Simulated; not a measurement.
Program: an electronic-structure code.

input.yaml

```yaml
crystal:
  periodic: [false, false, false]
  atoms:
    - { symbol: B, position_ang: [-0.045307, -0.439117, 0.153112] }
    - { symbol: O, position_ang: [-0.026709, -0.672013, 1.479577] }
    - { symbol: H, position_ang: [-0.913369, -0.643783, 1.857774] }
    - { symbol: F, position_ang: [1.094016, -0.440587, -0.52737] }
    - { symbol: F, position_ang: [-1.180472, -0.212711, -0.515693] }
    - { symbol: H, position_ang: [0.035162, 2.534089, 0.626426] }
    - { symbol: H, position_ang: [0.248379, 2.154922, 1.251775] }
magnetization:
  spin_polarized: true
  initial_magnetization: 1
basis:
  gaussian: { orbitals: cc-pVDZ }
hamiltonian:
  xc: pbe0
  dispersion: d4
neb:
  order_check: false
  images: 7
  f_tol: 0.5
  max_iterations: 8
  final_atoms:
    - { symbol: B, position_ang: [0.12674605, 0.5511338, -0.05210045] }
    - { symbol: O, position_ang: [-0.2255339, 0.40341661, 1.68079485] }
    - { symbol: H, position_ang: [0.10740938, -0.48527576, 1.88783927] }
    - { symbol: F, position_ang: [0.80992799, -0.6254369, -0.22921331] }
    - { symbol: F, position_ang: [-1.1582729, 0.53099162, -0.53285127] }
    - { symbol: H, position_ang: [0.7445642, 1.58466675, -0.12495487] }
    - { symbol: H, position_ang: [-1.19314082, 0.32130388, 1.69608678] }
  initial_path:
    images:
      - { positions_ang: [[-0.045307, -0.439117, 0.153112], [-0.026709, -0.672013, 1.479577], [-0.913369, -0.643783, 1.857774], [1.094016, -0.440587, -0.52737], [-1.180472, -0.212711, -0.515693], [0.035162, 2.534089, 0.626426], [0.248379, 2.154922, 1.251775]] }
      - { positions_ang: [[-0.03405604, -0.33092543, 0.1156678], [-0.01904175, -0.50076807, 1.55048876], [-0.91094746, -0.54984351, 1.91973758], [1.10580877, -0.33279874, -0.56038695], [-1.17160171, -0.16397215, -0.55022185], [0.04198531, 2.25340535, 0.58418235], [0.19955288, 1.90570255, 1.26613331]] }
      - { positions_ang: [[-0.02280509, -0.22273387, 0.07822361], [-0.0113745, -0.32952315, 1.62140052], [-0.90852593, -0.45590403, 1.98170116], [1.11760155, -0.22501048, -0.5934039], [-1.16273141, -0.1152333, -0.5847507], [0.04880863, 1.97272171, 0.5419387], [0.15072676, 1.65648311, 1.28049161]] }
      - { positions_ang: [[-0.01155413, -0.1145423, 0.04077941], [-0.00370725, -0.15827822, 1.69231227], [-0.90610439, -0.36196454, 2.04366474], [1.12939432, -0.11722222, -0.62642085], [-1.15386112, -0.06649444, -0.61927955], [0.05563194, 1.69203806, 0.49969506], [0.10190063, 1.40726366, 1.29484992]] }
      - { positions_ang: [[-0.00030318, -0.00635073, 0.00333521], [0.00396, 0.01296671, 1.76322403], [-0.90368286, -0.26802506, 2.10562832], [1.1411871, -0.00943396, -0.6594378], [-1.14499083, -0.01775559, -0.65380839], [0.06245525, 1.41135442, 0.45745141], [0.05307451, 1.15804421, 1.30920822]] }
      - { positions_ang: [[0.03145913, 0.1330204, -0.0105237], [-0.05341348, 0.11057918, 1.74261674], [-0.6509098, -0.32233773, 2.05118106], [1.05837232, -0.16343469, -0.55188168], [-1.14831135, 0.11943121, -0.62356911], [0.23298249, 1.4546825, 0.31184984], [-0.25847932, 0.94885913, 1.40592786]] }
      - { positions_ang: [[0.06322144, 0.27239153, -0.02438262], [-0.11078695, 0.20819166, 1.72200944], [-0.39813674, -0.37665041, 1.9967338], [0.97555754, -0.31743543, -0.44432556], [-1.15163186, 0.25661801, -0.59332983], [0.40350973, 1.49801058, 0.16624827], [-0.57003315, 0.73967405, 1.5026475]] }
      - { positions_ang: [[0.09498374, 0.41176267, -0.03824153], [-0.16816043, 0.30580414, 1.70140215], [-0.14536368, -0.43096308, 1.94228654], [0.89274277, -0.47143617, -0.33676944], [-1.15495238, 0.39380482, -0.56309055], [0.57403696, 1.54133867, 0.0206467], [-0.88158699, 0.53048896, 1.59936714]] }
      - { positions_ang: [[0.12674605, 0.5511338, -0.05210045], [-0.2255339, 0.40341661, 1.68079485], [0.10740938, -0.48527576, 1.88783927], [0.80992799, -0.6254369, -0.22921331], [-1.1582729, 0.53099162, -0.53285127], [0.7445642, 1.58466675, -0.12495487], [-1.19314082, 0.32130388, 1.69608678]] }
```

Command:

```bash
$ dft run input.yaml --threads 1 --pin off --max-ram 2048MiB --backend cpu --events-out ev --progress --plain --runs-dir out
```

What happens when this is run?

The input was rejected before any iteration.

```
Error: a molecule whose nuclei and cores have a total charge of 34 cannot have a net charge of 0 together with 1 unpaired electrons
```

The PBE0-D4/cc-pVDZ path search behind this (7 atoms in its input) lasted 0.02 s of wall time on one thread of Arm Neoverse V2. The host was shared, so the time is rough. The program was a development build.
